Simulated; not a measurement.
All-electron atom: Lr XXXII in [Xe] 4f14 5d4. Calculated with a radial shooting solver on a logarithmic mesh with Libxc functionals: Dirac Kohn-Sham, relativistic LDA (MacDonald-Vosko exchange, VWN5 correlation), spin-unpolarised, spherical densities, finite nucleus; open shells fill j = l - 1/2 first; Fermi nuclear charge, rms radius 5.95 fm (estimated from 0.836 A^(1/3) + 0.57 fm).

Spin-orbit splittings of the eigenvalues, e(l+1/2) - e(l-1/2), with zeta = 2 splitting/(2l+1) and mean radii in bohr:

shell  occ.  splitting (eV)  zeta (eV)  <r> j=l-1/2  <r> j=l+1/2
2p        6            6708       4472      0.03757      0.04934
3p        6            1596       1064       0.1153       0.1363
3d       10           301.8      120.7       0.1166       0.1226
4p        6           446.1      297.4       0.2614       0.3001
4d       10           79.04      31.62       0.2919       0.3027
4f       14           22.86      6.531       0.2818       0.2867
5p        6           138.6      92.38       0.5218       0.5831
5d        4           24.05      9.620       0.6030       0.6190

Timing: the calculation behind this needed 0.13 s of wall time on one thread (processor not recorded).
